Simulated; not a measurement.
Someone proposes this structure and relaxes it. H10Si5 (intended: SMILES [SiH3][SiH]1[SiH2][SiH2][SiH2]1), force-field geometry of the drawing.

```xyz
15

Si     2.3403    -0.8108    -0.4284
Si     0.7962     0.4016     0.6310
Si    -0.9362    -0.8695     1.2316
Si    -2.2253     0.2042    -0.2424
Si    -0.4954     1.4902    -0.8266
H      2.9992    -1.7083     0.5317
H      1.6879    -1.6057    -1.4793
H      3.3345     0.0868    -1.0343
H      1.3063     1.2526     1.7158
H     -0.7357    -2.2805     0.8708
H     -1.3527    -0.6162     2.6186
H     -3.2920     0.9751     0.4129
H     -2.6556    -0.6733    -1.3406
H     -0.0746     1.2584    -2.2161
H     -0.6967     2.8954    -0.4445
```
Charge 0, spin multiplicity 1.

Level of theory: PBE0/def2-TZVP, restricted.

After 23 energy evaluations the energy has fallen by 16.5 kcal/mol and the intended bonds are there. The end point (Cs): minimum.

Final geometry:
```xyz
15

Si     2.2013    -0.9766    -0.6481
Si     0.9346     0.4449     0.7102
Si    -0.9799    -0.6744     1.5037
Si    -2.0432    -0.0571    -0.5030
Si    -0.5286     1.7414    -0.6035
H      2.8894    -2.0136     0.1674
H      1.3046    -1.6576    -1.6210
H      3.2264    -0.2095    -1.4063
H      1.8107     1.1408     1.6957
H     -0.8780    -2.1134     1.8696
H     -1.5784     0.0736     2.6456
H     -3.5050     0.2197    -0.4988
H     -1.7365    -1.0475    -1.5728
H     -0.0649     2.2393    -1.9272
H     -1.0523     2.8901     0.1888
```

Bonds are judged by distance (1.2 times the sum of covalent radii, 1.32 for bridging hydrogen, 1.5 where pieces are held stiffly; atoms across a flat four-ring of two O, N, S or halogen bridges, and doubly bridged s-block atoms, are not joined).
